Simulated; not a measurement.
CH₆GaNO, closed shell: a nudged elastic band.

The input file, in.yaml:

```yaml
crystal:
  periodic: [false, false, false]
  atoms:
    - {symbol: Ga, position_ang: [-0.227526, -0.038750, -0.239344]}
    - {symbol: N, position_ang: [0.129481, 1.710230, -0.584239]}
    - {symbol: O, position_ang: [-1.473944, -0.816769, -1.269792]}
    - {symbol: H, position_ang: [-1.866326, -0.238962, -1.926178]}
    - {symbol: C, position_ang: [0.623204, -1.117904, 1.141037]}
    - {symbol: H, position_ang: [-0.327586, 2.259403, -1.291279]}
    - {symbol: H, position_ang: [0.802191, 2.251410, -0.069423]}
    - {symbol: H, position_ang: [0.845610, -2.112573, 0.751889]}
    - {symbol: H, position_ang: [-0.052230, -1.235512, 1.991092]}
    - {symbol: H, position_ang: [1.547225, -0.660373, 1.496238]}
basis:
  gaussian: {orbitals: def2-SVP}
hamiltonian: {xc: pbe0, dispersion: d4}
neb:
  images: 5
  climbing: true
  max_iterations: 30
  initial_path: idpp
  final_atoms:
    - {symbol: Ga, position_ang: [-0.399627, -0.792258, -0.426241]}
    - {symbol: N, position_ang: [-0.243172, 1.400870, -0.784072]}
    - {symbol: O, position_ang: [-1.297931, -1.023360, -1.817948]}
    - {symbol: H, position_ang: [-0.792139, 1.250302, -1.632186]}
    - {symbol: C, position_ang: [0.562581, -1.129660, 1.226264]}
    - {symbol: H, position_ang: [-0.734514, 2.049677, -0.179644]}
    - {symbol: H, position_ang: [0.649459, 1.811821, -1.033154]}
    - {symbol: H, position_ang: [0.531976, -2.187879, 1.486198]}
    - {symbol: H, position_ang: [0.118140, -0.554862, 2.041022]}
```

Run by:

```bash
dft run in.yaml --threads 4 --pin off --events-out ev --progress --plain --max-ram 9574MiB
```

The run's output:

```
Error: invalid value for `neb.final_atoms`: lists 9 atoms but crystal.atoms has 10 — the final endpoint must contain the same atoms in the same order
```

Hardware: 4 CPU threads of an Arm Neoverse V1, shared host. Wall time about 0.05 s.


The program refused the input. The final structure lists one atom fewer than the first.